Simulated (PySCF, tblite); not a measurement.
Isomers of C7H13ClSi, one GFN2-xTB conformer each. Single-point energies are computed at PBE0/pcSseg-1 (PySCF, gas phase, no added dispersion term), electronic only.

```csv
SMILES,GFN2-xTB relative energy (kcal/mol)
C=C(C)[Si@H](Cl)CC1CC1,9.6
C[C@@H]1C[SiH2]C/C(=C/Cl)C1,4.4
Cl[Si@H](CC1CC1)C1CC1,5.7
C[C@H]1CC[SiH2]/C(=C\Cl)C1,7.1
[SiH3][C@@H]1CCC/C(=C\Cl)C1,0.0
C=C(CCl)[C@@H]1CCC[SiH2]1,15.4
CC(C)(C)C1=C[SiH2][C@@H]1Cl,26.6
C[SiH](C)CCC#CCCl,48.1
```

Conformers: `[CH2:1]=[C:2]([CH3:3])[Si@H:4]([Cl:5])[CH2:6][CH:7]1[CH2:8][CH2:9]1` with C1–C2–Si4–Cl5 31°, C2–Si4–C6–C7 -62°, Si4–C6–C7–C8 154°; `[CH3:1][C@@H:2]1[CH2:3][SiH2:4][CH2:5]/[C:6](=[CH:7]/[Cl:8])[CH2:9]1` with C1–C2–C3–Si4 -178°, C2–C3–Si4–C5 43°, C3–Si4–C5–C6 -43°, Si4–C5–C6–C7 -115°; `[Cl:1][Si@H:2]([CH2:3][CH:4]1[CH2:5][CH2:6]1)[CH:7]1[CH2:8][CH2:9]1` with Cl1–Si2–C3–C4 180°, Si2–C3–C4–C5 -154°, Cl1–Si2–C7–C8 -150°; `[CH3:1][C@H:2]1[CH2:3][CH2:4][SiH2:5]/[C:6](=[CH:7]\[Cl:8])[CH2:9]1` with C1–C2–C3–C4 -168°, C2–C3–C4–Si5 -57°, C3–C4–Si5–C6 40°, C4–Si5–C6–C7 139°; `[SiH3:1][C@@H:2]1[CH2:3][CH2:4][CH2:5]/[C:6](=[CH:7]\[Cl:8])[CH2:9]1` with Si1–C2–C3–C4 178°, C2–C3–C4–C5 58°, C3–C4–C5–C6 -56°, C4–C5–C6–C7 -120°; `[CH2:1]=[C:2]([CH2:3][Cl:4])[C@@H:5]1[CH2:6][CH2:7][CH2:8][SiH2:9]1` with C1–C2–C3–Cl4 -109°, C1–C2–C5–C6 10°, C2–C5–C6–C7 -168°, C5–C6–C7–C8 54°, C6–C7–C8–Si9 -38°, C7–C8–Si9–C5 11°; `[CH3:1][SiH:2]([CH3:3])[CH2:4][CH2:5][C:6]#[C:7][CH2:8][Cl:9]` with C1–Si2–C4–C5 179°, Si2–C4–C5–C6 -177°.

Q: What does PBE0/pcSseg-1 give for the same structures?

A: 
```json
{"SMILES": "C=C(C)[Si@H](Cl)CC1CC1", "PBE0/pcSseg-1 E (Eh)": "-1023.59999", "PBE0/pcSseg-1 (kcal/mol)": "0.0", "GFN2-xTB (kcal/mol)": "9.6", "point group": "C1"}
{"SMILES": "Cl[Si@H](CC1CC1)C1CC1", "PBE0/pcSseg-1 E (Eh)": "-1023.59753", "PBE0/pcSseg-1 (kcal/mol)": "1.5", "GFN2-xTB (kcal/mol)": "5.7", "point group": "C1"}
{"SMILES": "C[C@@H]1C[SiH2]C/C(=C/Cl)C1", "PBE0/pcSseg-1 E (Eh)": "-1023.58887", "PBE0/pcSseg-1 (kcal/mol)": "7.0", "GFN2-xTB (kcal/mol)": "4.4", "point group": "C1"}
{"SMILES": "C[C@H]1CC[SiH2]/C(=C\\Cl)C1", "PBE0/pcSseg-1 E (Eh)": "-1023.58326", "PBE0/pcSseg-1 (kcal/mol)": "10.5", "GFN2-xTB (kcal/mol)": "7.1", "point group": "C1"}
{"SMILES": "[SiH3][C@@H]1CCC/C(=C\\Cl)C1", "PBE0/pcSseg-1 E (Eh)": "-1023.57475", "PBE0/pcSseg-1 (kcal/mol)": "15.8", "GFN2-xTB (kcal/mol)": "0.0", "point group": "C1"}
{"SMILES": "C=C(CCl)[C@@H]1CCC[SiH2]1", "PBE0/pcSseg-1 E (Eh)": "-1023.57432", "PBE0/pcSseg-1 (kcal/mol)": "16.1", "GFN2-xTB (kcal/mol)": "15.4", "point group": "C1"}
{"SMILES": "CC(C)(C)C1=C[SiH2][C@@H]1Cl", "PBE0/pcSseg-1 E (Eh)": "-1023.55344", "PBE0/pcSseg-1 (kcal/mol)": "29.2", "GFN2-xTB (kcal/mol)": "26.6", "point group": "C1"}
{"SMILES": "C[SiH](C)CCC#CCCl", "PBE0/pcSseg-1 E (Eh)": "-1023.54504", "PBE0/pcSseg-1 (kcal/mol)": "34.5", "GFN2-xTB (kcal/mol)": "48.1", "point group": "C1"}
```

GFN2-xTB puts [SiH3][C@@H]1CCC/C(=C\Cl)C1 lowest instead; measured from each level's own lowest isomer, the values differ by up to 15.8 kcal/mol ([SiH3][C@@H]1CCC/C(=C\Cl)C1: 0.0 against 15.8). As drawn, the lowest has a three-membered ring and a C=C bond outside aromatic rings, which the highest lacks; the highest has a C≡C bond, which the lowest lacks. Neighbours under 2.5 kcal/mol apart (C=C(C)[Si@H](Cl)CC1CC1 and Cl[Si@H](CC1CC1)C1CC1; [SiH3][C@@H]1CCC/C(=C\Cl)C1 and C=C(CCl)[C@@H]1CCC[SiH2]1) can change places with a better method, another conformer or zero-point energy.

Q: Which frontier levels, dipoles and rotational constants go with these structures?

A: 
| SMILES | HOMO (eV, PBE0/pcSseg-1) | LUMO (eV) | dipole (D) | A, B, C (MHz) |
| --- | --- | --- | --- | --- |
| C=C(C)[Si@H](Cl)CC1CC1 | -7.44 | -0.32 | 2.20 | 1464, 784.7, 584.6 |
| Cl[Si@H](CC1CC1)C1CC1 | -7.59 | 0.91 | 2.15 | 1408, 752.9, 531.0 |
| C[C@@H]1C[SiH2]C/C(=C/Cl)C1 | -6.66 | 0.05 | 1.88 | 1548, 822.0, 592.3 |
| C[C@H]1CC[SiH2]/C(=C\Cl)C1 | -7.08 | -0.34 | 2.19 | 2001, 693.6, 547.8 |
| [SiH3][C@@H]1CCC/C(=C\Cl)C1 | -6.90 | 0.07 | 1.60 | 2524, 546.3, 475.4 |
| C=C(CCl)[C@@H]1CCC[SiH2]1 | -7.15 | -0.19 | 2.10 | 1959, 657.4, 614.8 |
| CC(C)(C)C1=C[SiH2][C@@H]1Cl | -7.46 | -0.44 | 2.01 | 1556, 957.7, 706.2 |
| C[SiH](C)CCC#CCCl | -7.50 | -0.11 | 2.76 | 3130, 293.0, 280.0 |

Q: What happens when harmonic zero-point energies from GFN2-xTB frequencies are added?

A: 
| SMILES | ZPE (kcal/mol) | electronic (kcal/mol) | with ZPE (kcal/mol) |
| --- | --- | --- | --- |
| C=C(C)[Si@H](Cl)CC1CC1 | 111.8 | 0.0 | 0.0 |
| Cl[Si@H](CC1CC1)C1CC1 | 112.9 | 1.5 | 2.7 |
| C[C@@H]1C[SiH2]C/C(=C/Cl)C1 | 111.7 | 7.0 | 6.9 |
| C[C@H]1CC[SiH2]/C(=C\Cl)C1 | 112.0 | 10.5 | 10.7 |
| [SiH3][C@@H]1CCC/C(=C\Cl)C1 | 110.8 | 15.8 | 14.9 |
| C=C(CCl)[C@@H]1CCC[SiH2]1 | 111.6 | 16.1 | 15.9 |
| CC(C)(C)C1=C[SiH2][C@@H]1Cl | 110.5 | 29.2 | 27.9 |
| C[SiH](C)CCC#CCCl | 109.4 | 34.5 | 32.1 |

The zero-point energies span 3.5 kcal/mol. The order is unchanged.

Wall times with 22 atoms in the input: PBE0/pcSseg-1 NMR shielding in PySCF (8 runs), 52 s to 1.8 min each. They ran on one thread of various Arm Neoverse and Intel Xeon processors. The times give a sense of scale. The hosts were shared with other jobs.
